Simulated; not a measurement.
Md73+, 28 electrons, occupied as [Ar] 3d10 (the NIST ground configuration).

Method: scalar-relativistic Kohn-Sham, BLYP, spin-polarised, spherical densities, finite nucleus; Fermi nuclear charge, rms radius 5.89 fm (estimated from 0.836 A^(1/3) + 0.57 fm); computed with a radial shooting solver on a logarithmic mesh with Libxc functionals.

Energy parts (hartree):
part                       energy
total                 -30410.5906
kinetic                38362.7077
electron-nucleus      -72518.3758
Hartree                 4106.9573
exchange-correlation    -361.8799

Orbitals (lengths in bohr, moments of r in powers of bohr; r(max) is where P^2 peaks):
orbital  occ.  eigenvalue (hartree)  <1/r>    r(max)
1s          2             -5563.601  146.8  0.006775
2s          2             -1228.481  34.75   0.04149
2p          6             -1020.181  27.35   0.03652
3s          2             -446.3840  12.94    0.1172
3p          6             -388.7531  10.91    0.1218
3d         10             -348.1410  9.993   0.09946

The highest occupied level is 3d at -9473.4 eV. The density falls to 0.001 e/bohr^3 at r = 0.46 bohr.

Time and hardware: the calculation behind this took 0.15 s on one thread (processor not recorded).
